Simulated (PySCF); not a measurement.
**Frontier levels across methods**

Compound: C₄H₉NO₂.
Numbering: `[CH3:1][C:2]([CH3:3])([CH3:4])[N+:5](=[O:6])[O-:7]` (hydrogens: H8, H9, H10 on C1; H11, H12, H13 on C3; H14, H15, H16 on C4)

Cartesian coordinates in Å at the PBE0-D3(BJ)/def2-SVP level; atoms count from 1:
```xyz
16
C4H9NO2 angstrom
C     -0.807   -0.900   -1.161
C     -0.006   -0.247   -0.040
C      1.136    0.599   -0.590
C      0.478   -1.261    0.979
N     -0.967    0.732    0.652
O     -1.205    0.572    1.825
O     -1.427    1.612   -0.038
H     -0.153   -1.579   -1.728
H     -1.644   -1.489   -0.757
H     -1.207   -0.139   -1.844
H      0.754    1.367   -1.276
H      1.687    1.094    0.224
H      1.838   -0.048   -1.135
H      1.152   -1.971    0.477
H     -0.359   -1.821    1.415
H      1.026   -0.777    1.797
```

Basis pcSseg-1 throughout (PySCF), one geometry. Isolated species at its PBE0-D3(BJ)/def2-SVP geometry, gas phase.

Problem. How do the orbital energies, the gap and the dipole change with the method?

Solution. 
```
  method                    kind  HOMO (eV)  LUMO (eV)  gap (eV)  μ (D)  SCF cycles
    OPBE                     GGA      -6.52      -2.45      4.07   3.50          17
   B97-D                     GGA      -6.64      -2.58      4.07   3.57          16
    BP86                     GGA      -6.72      -2.71      4.02   3.56          16
mPW1PW91           global hybrid      -8.50      -1.56      6.94   3.83          15
 wB97X-D  range-separated hybrid     -10.42       0.32     10.75   3.89          14
 LC-wPBE  range-separated hybrid     -11.27       0.96     12.23   3.91          14
```

The HOMO spans 4.75 eV, from OPBE down to LC-wPBE, and the gap runs from 4.02 eV (BP86) to 12.23 eV (LC-wPBE). The dipole ranges from 3.50 D (OPBE) to 3.91 D (LC-wPBE). This basis has no diffuse functions.

Wall time of the runs with 16 atoms in the input: mPW1PW91/pcSseg-1 NMR shielding, 12 s; wB97X-D/pcSseg-1 NMR shielding, 15 s; BP86/pcSseg-1 NMR shielding, 19 s; B97-D/pcSseg-1 NMR shielding, 19 s; OPBE/pcSseg-1 NMR shielding, 20 s; LC-wPBE/pcSseg-1 NMR shielding, 23 s. They ran on one thread of Intel Xeon 6975P-C. This isn't a like-for-like benchmark. The hosts were shared with other jobs, which can slow a run.
